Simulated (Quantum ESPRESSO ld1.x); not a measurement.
Problem. The mean radii <r> (bohr) of the occupied orbitals of an atom or ion are listed with their occupations. All-electron calculation, non-relativistic Kohn-Sham, LDA (Slater exchange, Perdew-Zunger correlation), spin-polarised, spherical densities, point nucleus. Program: ld1.x of Quantum ESPRESSO 7.5.

| orbital | occ. | <r> |
|---|---|---|
| 1s down | 1 | 0.01592 |
| 1s up | 1 | 0.01592 |
| 2s up | 1 | 0.06655 |
| 2s down | 1 | 0.06655 |
| 2p up | 3 | 0.05608 |
| 2p down | 3 | 0.05608 |
| 3s up | 1 | 0.1653 |
| 3s down | 1 | 0.1653 |
| 3p up | 3 | 0.1566 |
| 3p down | 3 | 0.1566 |
| 3d up | 5 | 0.1355 |
| 3d down | 5 | 0.1355 |
| 4s up | 1 | 0.3509 |
| 4s down | 1 | 0.3509 |
| 4p up | 3 | 0.3497 |
| 4p down | 3 | 0.3496 |
| 4d up | 5 | 0.3446 |
| 4d down | 5 | 0.3445 |
| 4f up | 7 | 0.3288 |
| 4f down | 7 | 0.3286 |
| 5s up | 1 | 0.7185 |
| 5s down | 1 | 0.7169 |
| 5p up | 3 | 0.7472 |
| 5p down | 3 | 0.7454 |
| 5d up | 5 | 0.8258 |
| 5d down | 5 | 0.8241 |
| 6s up | 1 | 1.620 |
| 6s down | 1 | 1.649 |
| 6p up | 3 | 1.834 |
| 6p down | 3 | 1.883 |
| 5f up | 7 | 1.192 |
| 7s up | 1 | 4.661 |
| 7s down | 1 | 4.798 |

Name the element and its charge. Open shells, if any, are filled with parallel spins first.

Solution. Z = 95, americium, charge 0: Am in [Rn] 5f7 7s2. The 1s radius gives Z: for a bare nucleus <r> = 1.5/Z, 0.01579 bohr for Z = 95, and screening makes it slightly larger (0.01592 here). The occupations add up to 95, and the charge is Z minus that.

Cost: the run behind this took 1.8 s (wall time) on one thread of Intel Xeon at 2.6 GHz. The host was shared with other jobs.
